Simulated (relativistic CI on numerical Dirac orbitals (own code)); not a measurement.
# Slater and spin-orbit integrals, Cm LXXXIII

Calculated at this level of theory: Dirac-Coulomb-Breit CI, orbitals from a KLI potential per configuration, model QED, unscaled Slater integrals (own radial code, finite nucleus).

Slater integrals F^k, G^k are unscaled and averaged over j, outside the closed core [Ne]; ζ comes from projecting the Hamiltonian with its Breit term on Σ l·s of the shell.

- 3s2 3p2: F^2(3p,3p) = 733400, ζ(3p) = 7.0151e+06 cm⁻¹; <r>(3p) = 0.1302, <r^2>(3p) = 0.01981 (bohr units).
- 3s2 3p 3d: ζ(3p) = 7.0136e+06, F^2(3p,3d) = 747320, G^1(3p,3d) = 775940, G^3(3p,3d) = 522370, ζ(3d) = 869870 cm⁻¹; <r>(3p) = 0.1303, <r^2>(3p) = 0.01983, <r>(3d) = 0.1176, <r^2>(3d) = 0.01595 (bohr units).
- 3s 3p3: F^2(3p,3p) = 733290, G^1(3s,3p) = 950030, ζ(3p) = 7.016e+06 cm⁻¹; <r>(3s) = 0.1291, <r^2>(3s) = 0.01918, <r>(3p) = 0.1303, <r^2>(3p) = 0.01982 (bohr units).

Averages of the first 10 configurations, taken without configuration mixing, which lowers the lowest level and can move excited configurations by several eV; other configurations of the list can lie among them:

```tsv
Configuration	Parity	States	Average energy above the lowest level (eV)
3s2 3p2	even	15	1734.1
3s2 3p 3d	odd	60	2650.2
3s 3p3	odd	40	2876.5
3s2 3d2	even	45	3578.8
3p4	even	15	4052.0
3s 3p2 3d	even	300	3778.1
3p2 3d2	even	675	5838.9
3s 3p 3d2	odd	540	4692.2
3p3 3d	odd	200	4939.2
3s2 3d 4s	even	20	7593.7
```

Run time: the run behind this took 0.73 s of wall time on one thread (processor not recorded).
